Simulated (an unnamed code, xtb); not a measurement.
# Relative energy of two isomers of C4H7N3

Structure I is `Cc1n[nH]c(C)n1`, a singlet and structure II is `CCc1ncn[nH]1`, a singlet. Both are isolated molecules in the gas phase, relaxed with B3LYP/def2-SVP; the shapes shown needn't be the lowest conformers.

I (Å):

```xyz
14

C     0.0184   -2.0158    2.1113
C     0.1947   -1.0942    0.9494
C     1.0419    0.3681   -0.3276
C     1.9201    1.3809   -0.9854
N    -0.6860   -1.0087   -0.0376
N    -0.1328   -0.0753   -0.8421
N     1.2722   -0.2625    0.8097
H     0.0043   -1.4510    3.0572
H    -0.9220   -2.5743    2.0130
H     0.8552   -2.7300    2.1728
H    -0.6018    0.2048   -1.6958
H     2.6213    0.9034   -1.6909
H     1.3346    2.1283   -1.5431
H     2.5161    1.8954   -0.2198
```

II (Å):

```csv
atom,x (Å),y (Å),z (Å)
C,-1.7512,-3.8532,-1.6862
C,-0.4726,-3.1385,-1.2383
C,-0.7221,-1.7371,-0.7689
C,-1.4685,0.0075,0.1474
N,-1.7155,-1.3229,0.0003
N,-0.3902,0.4485,-0.4782
N,0.0742,-0.6769,-1.0593
H,-2.1994,-3.3575,-2.5615
H,-1.5399,-4.8999,-1.9534
H,-2.4967,-3.8397,-0.8780
H,0.2717,-3.1203,-2.0525
H,-0.0072,-3.7042,-0.4110
H,-2.1030,0.6736,0.7320
H,0.9150,-0.6494,-1.6251
```

Quicker runs give these differences E(II) − E(I): GFN2-xTB +22.5 kJ/mol; HF/STO-3G +21.9 kJ/mol (at GFN2-xTB geometries); r2SCAN-D4/def2-SVP +24.1 kJ/mol (at GFN2-xTB geometries).

Task: Estimate E(II) − E(I) at the level CCSD(T)/def2-SVP + ΔMP2/def2-TZVPP.

Result: Calculated at CCSD(T)/def2-SVP + ΔMP2/def2-TZVPP: E(II) − E(I) = +20.9 kJ/mol, so structure I lies lower.

How the difference moves with the method:

| level | geometry | E(II) − E(I) (kJ/mol) | departure from the last row (kJ/mol) | job, with rough time for the two |
| --- | --- | --- | --- | --- |
| GFN2-xTB | GFN2-xTB | +22.5 | +1.6 | optimisation |
| HF/STO-3G | GFN2-xTB | +21.9 | +1.1 | single point, 0.32 s |
| r2SCAN-D4/def2-SVP | GFN2-xTB | +24.1 | +3.2 | single point, 3.5 s |
| B3LYP/def2-SVP | B3LYP/def2-SVP | +23.4 | +2.6 | optimisation, 2 min |
| HF/def2-SVP | B3LYP/def2-SVP | +24.6 | +3.7 | part of the CCSD(T) run |
| MP2/def2-SVP | B3LYP/def2-SVP | +20.1 | −0.8 | part of the CCSD(T) run |
| CCSD(T)/def2-SVP | B3LYP/def2-SVP | +20.1 | −0.8 | single point |
| CCSD(T)/def2-SVP + ΔMP2/def2-TZVPP | B3LYP/def2-SVP | +20.9 |  | single point, 58 s |

As drawn, both hold the same kinds of bond in the same numbers. Structure I has 2 methyl groups, II 1.

The levels shown agree on the order. The largest departure from CCSD(T)/def2-SVP + ΔMP2/def2-TZVPP is that of HF/def2-SVP, 3.7 kJ/mol. The last row adds to CCSD(T) the change of the MP2 difference between the two basis sets, here +0.8 kJ/mol.

With thermal terms from frequencies at re-optimised GFN2-xTB minima (ideal gas, soft modes damped towards free rotors, one conformer each, 298.15 K, 1 atm): the zero-point term adds +4.1 kJ/mol; ΔH is +23.3 and ΔG +27.2 kJ/mol.

The correlated steps freeze 7 core orbitals. Codes used: unnamed code, xtb 6.7.1; the last row on 4 threads of Arm Neoverse V1 on a shared host.

Wall-clock times with 14 atoms in the input: unnamed code (10 runs), 0.16 to 72 s each. They ran on 4 threads of Arm Neoverse V1. Each time covers all that its run computed. The machines were shared with other jobs. The unnamed code was a development build.
